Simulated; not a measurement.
The numbers below are computed, except where a source is named.
Task: Es49+, 50 electrons, occupied as [Kr] 4d10 4f4. Code: a radial shooting solver on a logarithmic mesh with Libxc functionals. Model: Dirac Kohn-Sham, BLYP, spin-unpolarised, spherical densities, finite nucleus; open shells fill j = l - 1/2 first; Fermi nuclear charge, rms radius 5.85 fm (estimated from 0.836 A^(1/3) + 0.57 fm). Some entries of the table are withheld. Estimate them.

orbital,occ.,eigenvalue (eV),<r> (bohr)
1s1/2,2,-140878.1,0.01220
2s1/2,2,-28905.79,0.05031
2p1/2,2,-28061.70,(1)
2p3/2,4,-22509.26,(2)
3s1/2,2,-9112.239,0.1309
3p1/2,2,-8722.316,(3)
3p3/2,4,-7402.557,(4)
3d3/2,4,-6793.229,0.1217
3d5/2,6,-6536.922,0.1274
4s1/2,2,-3871.911,(5)
4p1/2,2,-3692.599,0.2672
4p3/2,4,-3288.350,0.2989
4d3/2,4,(6),0.2877
4d5/2,6,(7),0.2962
4f5/2,4,-2589.743,0.2694
4f7/2,0,-2566.113,0.2732

Result: 
(1) 2p1/2 <r> (bohr): 0.04024
(2) 2p3/2 <r> (bohr): 0.05147
(3) 3p1/2 <r> (bohr): 0.1223
(4) 3p3/2 <r> (bohr): 0.1418
(5) 4s1/2 <r> (bohr): 0.2717
(6) 4d3/2 eigenvalue (eV): -3009.687
(7) 4d5/2 eigenvalue (eV): -2932.624

Time and hardware: the run behind this took 0.1 s (wall time) on one thread (processor not recorded).
